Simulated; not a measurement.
Consider the ligand exchange at a Ge–C bond: `[OH][GeH2][CH2][SiH](O)F` + NH₃ → `[NH2][GeH2][OH]` + `C[SiH](O)F`.

Isolated molecules relaxed with PBE0-D4/def2-TZVP; ΔE leaves out vibrations. CCSD(T)/CBS is the MP2 limit (def2-TZVPP, def2-QZVPP) plus CCSD(T) − MP2 in def2-TZVPP, frozen cores. This one scheme is used for every species. Functionals use def2-TZVPP. B3LYP here is the variant with VWN-RPA as its local correlation; programs differ in this. For Ge outer-core shells are correlated without core-valence functions, which leaves a few kJ/mol of doubt a bond. Scalar relativity is left out up to krypton. Each species was taken in one conformer, which may not be the lowest.

CCSD(T)/CBS gives +12.6 kJ/mol.

Question: Another level gave +4.0 kJ/mol. Which?
A. PBE-D4/def2-TZVPP
B. B3LYP/def2-TZVPP
C. B2PLYP/def2-TZVPP
D. ωB97X-V/def2-TZVPP

Answer: C. B2PLYP 4.0, PBE-D4 14.4, ωB97X-V 8.7, B3LYP -0.3 kJ/mol.

Largest T1 diagnostic among the species: 0.012.

The D4 term adds +11.0 kJ/mol with B3LYP and +6.3 kJ/mol with PBE0; it sums over pairs of atoms, weighted by their polarisabilities, and B3LYP, whose exchange is more repulsive, gets the larger term. In def2-TZVPP, CCSD(T) changes the Hartree–Fock value by +24.0 kJ/mol (the triples alone add +3.3 kJ/mol) and MP2 changes it by +24.6 kJ/mol.

CCSD(T)/CBS has its own doubt, a few kJ/mol and more with outer-core shells, so smaller differences from it don't rank the levels.

Wall times of runs on species here (4 to 13 atoms): PBE-D4/def2-TZVPP single point (4 runs), 1.1 to 3.4 s each on 2 threads, plus one NVIDIA H100 GPU for one of the runs; PBE0-D4/def2-TZVP vibrational analysis (3 runs), 7.5 s to 1.8 min each on 2 threads. They ran on AMD EPYC 7R13 or Arm Neoverse V1 (where recorded). Some hosts and some GPUs were shared, and the program was a development build.
